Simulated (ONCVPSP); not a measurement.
Pseudopotential generation for Am: ONCV, PBE, scalar-relativistic.

* Element: americium
* Generator: ONCVPSP 4.0.1
* Type: optimised norm-conserving Vanderbilt (ONCV)
* Functional: PBE
* Relativity: scalar-relativistic
* Frozen core: [Xe] 4f14 5d10
* Valence charge: 17
* Reference configuration: 5f6.5 6s2 6p6 6d0.5 7s2
* Partial waves: 6s+7s: rc 2.25 bohr, ncon 4, nbas 7, qcut 5.3 1/bohr, 2 projectors; 6p: rc 2.90 bohr, ncon 4, nbas 9, qcut 5.3 1/bohr, 2 projectors, debl 2.3 Ha; 6d: rc 3.50 bohr, ncon 4, nbas 9, qcut 5.5 1/bohr, 2 projectors, debl 0.9 Ha; 5f: rc 1.45 bohr, ncon 4, nbas 8, qcut 10.8 1/bohr, 2 projectors, debl 1.4 Ha
* Local potential: polynomial inside 1.05 bohr (lpopt 2, dvloc0 4 Ha)
* Core correction: none

All-electron outer shells of the reference configuration (PBE, scalar-relativistic, ld1.x):

| shell | level (eV) | outermost node (bohr) | outermost maximum (bohr) |
| --- | --- | --- | --- |
| 5d | -113.37 | 0.41 | 0.75 |
| 6s | -52.44 | 0.73 | 1.26 |
| 6p | -24.12 | 0.83 | 1.52 |
| 5f | -4.24 | 0.41 | 0.95 |
| 7s | -4.19 | 1.65 | 3.35 |
| 6d | -1.65 | 1.00 | 2.36 |

Calculated quality:

| Item | Value |
| --- | --- |
| Cutoffs needed | 49 Ha and 55 Ha (the cutoffs (Ha) at which the residual kinetic energy of the hardest occupied pseudo-wave falls to 1 and 0.1 mHa per electron) |
| Ghost test | no bound ghost flagged; GHOST(+) flagged for s at 39.1 eV, p at 99.2 eV |
| Largest excitation error | -21 meV (all-electron minus pseudo) for 5f7 6s2 6p6 6d0 7s0, out of 4 test configurations |

Generation and tests took about 5.4 s on one core of a shared server CPU.
